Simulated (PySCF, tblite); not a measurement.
Isomers of C5H14OP2. Calculated harmonic vibrations of the isolated species, GFN2-xTB (tblite), most abundant isotopes, no scaling. The method is semi-empirical: single wavenumbers can be off by several per cent or more. Modes of hydrogen on phosphorus can be 10 to 20 % off. One conformer each.

Electronic energies: PBE0/pcSseg-1 single points on the GFN2-xTB geometries (PySCF, gas phase).

```json
{"SMILES": "CCP(=O)(CC)CP", "electronic energy, lowest = 0 (kcal/mol)": "3.1"}
{"SMILES": "CCC[P@H](=O)CCP", "electronic energy, lowest = 0 (kcal/mol)": "15.3"}
{"SMILES": "CCP(CP)COC", "electronic energy, lowest = 0 (kcal/mol)": "44.4"}
{"SMILES": "CCP(C)C[P@@H](C)=O", "electronic energy, lowest = 0 (kcal/mol)": "3.0"}
{"SMILES": "CC(C)(C)[P@](C)(=O)P", "electronic energy, lowest = 0 (kcal/mol)": "0.0"}
```

**Question.** How do GFN2-xTB zero-point energies change the relative energies?

**Answer.** 
| SMILES | ZPE (kcal/mol) | of it from modes above 1550 cm⁻¹ | electronic (kcal/mol) | with ZPE, lowest = 0 (kcal/mol) | lowest mode (cm⁻¹) | rings |
| --- | --- | --- | --- | --- | --- | --- |
| CC(C)(C)[P@](C)(=O)P | 112.4 | 58.3 | 0.0 | 0.0 | 56 | 0 |
| CCP(C)C[P@@H](C)=O | 112.9 | 58.8 | 3.0 | 3.5 | 60 | 0 |
| CCP(=O)(CC)CP | 112.4 | 57.8 | 3.1 | 3.0 | 59 | 0 |
| CCC[P@H](=O)CCP | 112.6 | 56.6 | 15.3 | 15.4 | 57 | 0 |
| CCP(CP)COC | 112.1 | 57.0 | 44.4 | 44.1 | 37 | 0 |

The zero-point energies span 0.8 kcal/mol, from `CCP(CP)COC` to `CCP(C)C[P@@H](C)=O`. The lowest isomer stays, but the order above it changes.

**Question.** And how do the electronic energies of GFN2-xTB itself compare?

**Answer.** `CC(C)(C)[P@](C)(=O)P` 0.0; `CCP(C)C[P@@H](C)=O` 12.4; `CCP(=O)(CC)CP` 11.9; `CCC[P@H](=O)CCP` 11.5; `CCP(CP)COC` 58.7 kcal/mol, lowest = 0. Against the energies above, taken from the same isomer `CC(C)(C)[P@](C)(=O)P`, the largest difference is 14.3 kcal/mol.

**Question.** What do entropy and thermal enthalpy add at 298.15 K and 1 bar (rigid rotor, harmonic oscillator, one conformer each)?

**Answer.** 
```json
{"SMILES": "CC(C)(C)[P@](C)(=O)P", "point group": "C1", "symmetry number": "1", "S (cal/(mol K))": "106.6", "H − H(0) (kcal/mol)": "8.38", "ZPE + H − H(0) − TS (kcal/mol)": "89.0"}
{"SMILES": "CCP(C)C[P@@H](C)=O", "point group": "C1", "symmetry number": "1", "S (cal/(mol K))": "106.4", "H − H(0) (kcal/mol)": "8.17", "ZPE + H − H(0) − TS (kcal/mol)": "89.4"}
{"SMILES": "CCP(=O)(CC)CP", "point group": "C1", "symmetry number": "1", "S (cal/(mol K))": "108.1", "H − H(0) (kcal/mol)": "8.22", "ZPE + H − H(0) − TS (kcal/mol)": "88.4"}
{"SMILES": "CCC[P@H](=O)CCP", "point group": "C1", "symmetry number": "1", "S (cal/(mol K))": "105.2", "H − H(0) (kcal/mol)": "7.72", "ZPE + H − H(0) − TS (kcal/mol)": "88.9"}
{"SMILES": "CCP(CP)COC", "point group": "C1", "symmetry number": "1", "S (cal/(mol K))": "109.3", "H − H(0) (kcal/mol)": "8.20", "ZPE + H − H(0) − TS (kcal/mol)": "87.7"}
```

Wall time of the runs with 22 atoms in the input, where recorded: PBE0/pcSseg-1 NMR shielding in PySCF (5 runs), 43 s to 2.9 min each. They ran on one thread of Arm Neoverse V1 (where recorded). Each time covers all that its run computed. Some hosts were shared, so the times are rough.
